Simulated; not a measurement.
Species: Rb. Configuration: [Kr] 4d1 (not the ground configuration).

Calculated with a radial shooting solver on a logarithmic mesh with Libxc functionals: scalar-relativistic Kohn-Sham, SCAN, spin-unpolarised, spherical densities, finite nucleus; meta-GGA in the generalised Kohn-Sham scheme; Fermi nuclear charge, rms radius 4.2036 fm.

Energy parts (hartree):
part                       energy
total                 -2981.84651
kinetic                3053.96621
electron-nucleus      -7183.49277
Hartree                1249.00742
exchange-correlation   -101.32737

Orbitals (lengths in bohr, moments of r in powers of bohr; r(90%) holds 90 % of the orbital's charge):
\begin{tabular}{lrrrrr}
orbital & occ. & eigenvalue (hartree) & <r> & r(90%) & <r^2> \\ \hline
1s & 2 & -553.9125 & 0.04030 & 0.0721 & 0.002189 \\
2s & 2 & -74.46243 & 0.1777 & 0.275 & 0.03723 \\
2p & 6 & -65.91783 & 0.1551 & 0.253 & 0.02944 \\
3s & 2 & -11.27893 & 0.5093 & 0.756 & 0.2978 \\
3p & 6 & -8.50555 & 0.5180 & 0.787 & 0.3134 \\
3d & 10 & -3.94655 & 0.5252 & 0.855 & 0.3380 \\
4s & 2 & -1.27888 & 1.461 & 2.16 & 2.432 \\
4p & 6 & -0.67017 & 1.715 & 2.59 & 3.404 \\
4d & 1 & -0.02178 & 8.869 & 14.6 & 97.33 \\
\end{tabular}

The highest occupied level is 4d at -0.593 eV. The density falls to 0.001 e/bohr^3 at r = 3.78 bohr. Summed over all electrons, <r^2> = 128.7 bohr^2, which gives a Langevin (diamagnetic) susceptibility term of -102 x 10^-6 cm^3/mol. The electron density at the nucleus is 5.575e+04 e/bohr^3 (large components only).

Time and hardware: the calculation behind this took 0.12 s of wall time on one thread (processor not recorded).
